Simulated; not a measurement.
Geometry optimisation, RKS PBE/6-31G*.

Input file:

```yaml
crystal:
  periodic: [false, false, false]
  atoms:
    - { symbol: F, position_ang: [-1.994, -1.2103, 2.2894] }
    - { symbol: B, position_ang: [-0.6987, -0.9379, 2.7426] }
    - { symbol: Al, position_ang: [0.5184, 0.3317, 1.6804] }
    - { symbol: Si, position_ang: [2.69232, 0.82931, 2.34399] }
    - { symbol: Cl, position_ang: [3.77605, -1.01053, 2.36592] }
    - { symbol: "N", position_ang: [2.71332, 1.41002, 4.06103] }
    - { symbol: Si, position_ang: [2.1459, 3.13543, 3.9997] }
    - { symbol: H, position_ang: [-0.267, -1.4575, 3.7124] }
    - { symbol: H, position_ang: [-0.08428, 1.04894, 0.32085] }
    - { symbol: H, position_ang: [3.34435, 1.71802, 1.47438] }
    - { symbol: H, position_ang: [1.97127, 0.85435, 4.5988] }
    - { symbol: H, position_ang: [0.78657, 3.19754, 3.43465] }
    - { symbol: H, position_ang: [3.12166, 3.88072, 3.21444] }
    - { symbol: H, position_ang: [2.14544, 3.63112, 5.38474] }
basis:
  gaussian: { orbitals: "6-31G*" }
hamiltonian:
  xc: pbe
relax:
  f_tol: 0.015
  max_steps: 40
```

Command:

```bash
$ dft run input.yaml --threads 2 --pin off --max-ram 3072MiB --backend cpu --events-out ev --progress --plain --runs-dir out
```

Question: Where does it end, and by what steps?

Answer: It did not converge within its limit. After 39 steps the energy has fallen by 1.050 eV; H12 moved furthest, 2.09 Å.

```tsv
step	energy less start (eV)	largest force component (eV/Å)	accepted
0	0.0000	2.264	yes
2	-0.6559	1.190	yes
4	-0.7969	0.246	yes
6	-0.8625	0.278	yes
8	-0.8971	0.358	yes
10	-0.9462	0.200	yes
12	-0.9631	0.545	yes
14	-0.9825	0.223	yes
16	-1.0011	0.114	yes
18	-1.0076	0.313	yes
20	-0.9512	1.188	no
22	-1.0246	0.060	yes
24	-1.0279	0.183	yes
26	-1.0314	0.209	yes
28	-1.0333	0.074	yes
30	-1.0357	0.148	yes
32	-1.0387	0.068	yes
34	-1.0419	0.234	yes
36	-1.0460	0.120	yes
38	-1.0485	0.052	yes
39	-1.0499	0.075	yes
```

```xyz
14
Properties=species:S:1:pos:R:3
F -0.622 -2.687 2.814
B -0.943 -1.398 2.628
Al 0.258 -0.174 1.303
Si 2.157 1.137 2.178
Cl 3.609 -0.427 2.375
N 1.838 1.971 3.680
Si 2.742 3.320 4.370
H -1.911 -1.013 3.264
H -0.003 -0.118 -0.288
H 2.838 2.153 1.310
H 1.192 1.499 4.319
H 1.814 4.439 4.761
H 3.687 3.795 3.309
H 3.514 2.926 5.600
```

The run took 2.4 min on 2 threads of Intel(R) Xeon(R) Platinum 8488C (Sapphire Rapids) (shared host), peak memory 0.25 GiB.
